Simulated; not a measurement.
Question: The mean radii <r> (bohr) of the occupied orbitals of an atom or ion are listed with their occupations. All-electron calculation, scalar-relativistic Kohn-Sham, PBE, spin-unpolarised, spherical densities, point nucleus. Program: a radial shooting solver on a logarithmic mesh with Libxc functionals.

orbital  occ.      <r>
1s          2  0.01503
2s          2  0.06322
2p          6  0.05800
3s          2   0.1631
3p          6   0.1660
3d         10   0.1506
4s          2   0.3565
4p          6   0.3816
4d         10   0.3987
4f         14   0.4069
5s          2   0.7680
5p          6   0.8686
5d         10    1.060
6s          2    1.711
6p          1    2.025

Name the element and its charge.

Answer: Z = 86, radon, charge +5: Rn5+ in [Hg] 6p1. The 1s radius gives Z: for a bare nucleus <r> = (2 gamma + 1)/(2Z) with gamma = sqrt(1 - (Z/c)^2), 0.01487 bohr for Z = 86, and screening makes it slightly larger (0.01503 here). The occupations add up to 81, and the charge is Z minus that.

Cost: the run behind this took 0.16 s of wall time on one thread (processor not recorded).
